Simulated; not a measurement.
Values are calculated unless marked as measured or tabulated.
All-electron atom: K in [Ar] 4p1 (not the ground configuration). Code: a radial shooting solver on a logarithmic mesh with Libxc functionals. Model: non-relativistic Kohn-Sham, SCAN, spin-polarised, spherical densities, point nucleus; open shells are filled with parallel spins first; meta-GGA in the generalised Kohn-Sham scheme.

Unscreened Slater integrals over Kohn-Sham orbitals (eV). They are taken over the spin-up orbitals.

| integral | value |
|---|---|
| F0(4p,4p) | 3.6030 |
| F2(4p,4p) | 1.9344 |
| F0(4p,3p) | 4.6610 |
| F2(4p,3p) | 0.53404 |
| G0(4p,3p) | 0.10933 |
| G2(4p,3p) | 0.12050 |
| F0(4p,3s) | 4.6786 |
| G1(4p,3s) | 0.13747 |
| F0(4p,2p) | 4.8027 |
| F2(4p,2p) | 0.11513 |
| G0(4p,2p) | 0.037632 |
| G2(4p,2p) | 0.039015 |
| F0(3p,3p) | 17.260 |
| F2(3p,3p) | 8.6425 |
| F0(3p,3s) | 18.173 |
| G1(3p,3s) | 12.045 |
| F0(3p,2p) | 23.610 |
| F2(3p,2p) | 4.1022 |
| G0(3p,2p) | 1.5941 |
| G2(3p,2p) | 1.6176 |
| F0(3s,3s) | 19.235 |
| F0(3s,2p) | 25.623 |
| G1(3s,2p) | 1.9035 |
| F0(2p,2p) | 71.041 |
| F2(2p,2p) | 33.179 |

Derived for the open shells (J is the average intra-shell exchange parameter used in DFT+U). 4p: J = F2/5 = 0.3869 eV.

Run time: the run behind this took 0.17 s on one thread (processor not recorded).
